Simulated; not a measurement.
Co I, 27 electrons, occupied as [Ar] 3d6.5 4s2 5s0.5 (fractional occupations, a model configuration). All-electron calculation, non-relativistic Kohn-Sham, LDA (Slater exchange, Perdew-Wang correlation), spin-polarised, spherical densities, point nucleus; open shells are filled with parallel spins first. Program: a radial shooting solver on a logarithmic mesh with Libxc functionals.

Unscreened Slater integrals over Kohn-Sham orbitals (cm^-1). They are taken over the spin-up orbitals. Empty in this configuration: 4p.

integral,value
"F0(5s,5s)",22061
"F0(5s,4s)",28301
"G0(5s,4s)",1181.3
"F0(5s,3d)",29639
"G2(5s,3d)",639.76
"F0(5s,3p)",29773
"G1(5s,3p)",398.99
"F0(5s,4p)",27538
"G1(5s,4p)",3080.5
"F0(4s,4s)",74761
"F0(4s,3d)",95284
"G2(4s,3d)",10657
"F0(4s,3p)",97139
"G1(4s,3p)",5557.5
"F0(4s,4p)",62802
"G1(4s,4p)",38846
"F0(3d,3d)",206010
"F2(3d,3d)",94309
"F4(3d,3d)",58485
"F0(3d,3p)",222580
"F2(3d,3p)",104390
"G1(3d,3p)",129030
"G3(3d,3p)",78122
"F0(3d,4p)",73244
"F2(3d,4p)",13791
"G1(3d,4p)",5724.3
"G3(3d,4p)",4641.1
"F0(3p,3p)",243560
"F2(3p,3p)",121570
"F0(3p,4p)",74156
"F2(3p,4p)",10887
"G0(3p,4p)",2514.5
"G2(3p,4p)",2839.5
"F0(4p,4p)",55177
"F2(4p,4p)",27875

Derived for the open shells (J is the average intra-shell exchange parameter used in DFT+U). 3d: Racah B = F2/49 - 5 F4/441 = 1262 cm^-1, C = 35 F4/441 = 4642 cm^-1, C/B = 3.68, F4/F2 = 0.620, J = (F2 + F4)/14 = 10910 cm^-1.

Time and hardware: the run behind this took 0.26 s (wall time) on one thread (processor not recorded).
